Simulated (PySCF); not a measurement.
SMILES [CH]=[SiH2], doublet, B3LYP/def2-SVP optimised geometry.

```
5

C     -1.38     0.83     0.00
Si    -0.13    -0.44     0.00
H     -0.96     1.86     0.00
H      1.38    -0.44     0.00
H     -0.59    -1.86     0.00
```

Density from PySCF 2.14.0 with unrestricted B3LYP/def2-TZVP at that geometry.

Minimum of the electron density along straight lines between bonded atoms, close to the bond critical point (lines longer than 1.1 times the sum of covalent radii, or with two minima, are not listed):

```json
[
 {"bond": "C1–Si2", "length / Å": "1.783", "ρ at the minimum / e bohr⁻³": "…", "∇²ρ there / e bohr⁻⁵": "0.30", "position (fraction from the first atom)": "0.60"},
 {"bond": "C1–H3", "length / Å": "1.109", "ρ at the minimum / e bohr⁻³": "…", "∇²ρ there / e bohr⁻⁵": "…", "position (fraction from the first atom)": "0.65"},
 {"bond": "Si2–H4", "length / Å": "1.507", "ρ at the minimum / e bohr⁻³": "0.119", "∇²ρ there / e bohr⁻⁵": "0.10", "position (fraction from the first atom)": "0.49"},
 {"bond": "Si2–H5", "length / Å": "1.487", "ρ at the minimum / e bohr⁻³": "0.124", "∇²ρ there / e bohr⁻⁵": "0.12", "position (fraction from the first atom)": "0.49"}
]
```

**Question.** Complete the blanks.

**Answer.** 
- C1–Si2, ρ at the minimum / e bohr⁻³: 0.138
- C1–H3, ρ at the minimum / e bohr⁻³: 0.267
- C1–H3, ∇²ρ there / e bohr⁻⁵: -0.89
